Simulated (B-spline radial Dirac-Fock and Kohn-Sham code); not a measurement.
These are calculated numbers from a B-spline atomic structure program; the model is Dirac-Fock energy differences between relaxed states, corrected for Breit and QED terms. Free atoms and ions in their tabulated ground configurations, energies from the vacuum level.

Problem. Order these levels by binding energy, lowest first.
A. Fm⁴⁺ 6p1/2
B. Rb⁶⁺ 4p
C. Pb⁴⁺ 5d3/2
D. Po 5d3/2
E. Re²⁺ 4f7/2
F. At 5d5/2

Solution. D (41.12 eV), F (44.25 eV), E (66.48 eV), C (69.95 eV), A (86.91 eV), B (97.26 eV).
